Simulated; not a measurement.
All-electron atom: Fm4+ in [Rn] 5f10.

Method: non-relativistic Kohn-Sham, LDA (Slater exchange, Perdew-Wang correlation), spin-unpolarised, spherical densities, point nucleus; relativity is left out, which matters for an element this heavy; computed with a radial shooting solver on a logarithmic mesh with Libxc functionals.

Energy parts (eV):
total: -850975.91
kinetic: 850762.56
electron-nucleus: -2015318.42
Hartree: 326826.72
exchange-correlation: -13246.78

Orbitals (lengths in bohr, moments of r in powers of bohr; r(90%) holds 90 % of the orbital's charge):
[
 {"orbital": "1s", "occ.": "2", "eigenvalue (eV)": "-119434.8", "<r>": "0.01512", "<1/r>": "99.40", "r(90%)": "0.0269"},
 {"orbital": "2s", "occ.": "2", "eigenvalue (eV)": "-21107.42", "<r>": "0.06307", "<1/r>": "23.66", "r(90%)": "0.0965"},
 {"orbital": "2p", "occ.": "6", "eigenvalue (eV)": "-20486.02", "<r>": "0.05312", "<1/r>": "23.71", "r(90%)": "0.0856"},
 {"orbital": "3s", "occ.": "2", "eigenvalue (eV)": "-5497.869", "<r>": "0.1560", "<1/r>": "9.385", "r(90%)": "0.227"},
 {"orbital": "3p", "occ.": "6", "eigenvalue (eV)": "-5187.123", "<r>": "0.1476", "<1/r>": "9.358", "r(90%)": "0.219"},
 {"orbital": "3d", "occ.": "10", "eigenvalue (eV)": "-4604.562", "<r>": "0.1274", "<1/r>": "9.320", "r(90%)": "0.196"},
 {"orbital": "4s", "occ.": "2", "eigenvalue (eV)": "-1477.987", "<r>": "0.3282", "<1/r>": "4.321", "r(90%)": "0.466"},
 {"orbital": "4p", "occ.": "6", "eigenvalue (eV)": "-1330.125", "<r>": "0.3261", "<1/r>": "4.251", "r(90%)": "0.468"},
 {"orbital": "4d", "occ.": "10", "eigenvalue (eV)": "-1052.693", "<r>": "0.3192", "<1/r>": "4.115", "r(90%)": "0.469"},
 {"orbital": "4f", "occ.": "14", "eigenvalue (eV)": "-664.5084", "<r>": "0.3004", "<1/r>": "3.910", "r(90%)": "0.459"},
 {"orbital": "5s", "occ.": "2", "eigenvalue (eV)": "-358.3980", "<r>": "0.6605", "<1/r>": "2.067", "r(90%)": "0.929"},
 {"orbital": "5p", "occ.": "6", "eigenvalue (eV)": "-297.8442", "<r>": "0.6830", "<1/r>": "1.980", "r(90%)": "0.968"},
 {"orbital": "5d", "occ.": "10", "eigenvalue (eV)": "-189.9719", "<r>": "0.7422", "<1/r>": "1.787", "r(90%)": "1.07"},
 {"orbital": "6s", "occ.": "2", "eigenvalue (eV)": "-81.6254", "<r>": "1.448", "<1/r>": "0.8919", "r(90%)": "2.05"},
 {"orbital": "6p", "occ.": "6", "eigenvalue (eV)": "-63.7908", "<r>": "1.594", "<1/r>": "0.8039", "r(90%)": "2.27"},
 {"orbital": "5f", "occ.": "10", "eigenvalue (eV)": "-61.2652", "<r>": "0.9604", "<1/r>": "1.359", "r(90%)": "1.48"}
]

The highest occupied level is 5f at -61.265 eV. Virial ratio -V/T = 2.00025. The density falls to 0.001 e/bohr^3 at r = 3.24 bohr. The electron density at the nucleus is 7.23e+05 e/bohr^3. For comparison, the ionisation energy in NIST's Atomic Spectra Database is 55 eV (theoretical). In exact Kohn-Sham theory the highest level is minus the ionisation energy, but local and semilocal functionals leave it too shallow, through self-interaction and a potential that decays too fast; potentials with the right tail come closer.

Beside tabulated values, note that spin-unpolarised runs miss the spin-polarisation part of the exchange energy of open shells.

Run time: the calculation behind this took 0.18 s (wall time) on one thread (processor not recorded).
